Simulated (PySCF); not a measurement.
Al(OH)3(SH2) (AlH5O3S), SMILES S.[Al]([OH])([OH])[OH] (of its parts, which are bonded in the computed structure), neutral, multiplicity 1.

Geometry optimised at B3LYP-D3(BJ)/def2-SVP. The structure was generated by enumeration; whether it is a known compound was not checked. The values are those of a single conformer.

Method: PBE/def2-TZVP (PySCF).

Isolated molecule, no solvent.

Computed frontier levels, gap, dipole moment and polarisability:
The highest occupied level comes out as -6.48 eV, the lowest empty level is -1.19 eV and the orbital gap comes out as 5.29 eV. The dipole moment comes out as 0.301 e·Å and the quadrupole, principal values (traceless, Buckingham form, about the centre of nuclear charge) is -4.35, -1.19, 5.54 D·Å. The mean static polarisability is 56.6 bohr³ (8.38 Å³) and the polarisability, principal values comes out as 52.5, 53.8, 63.4 bohr³.
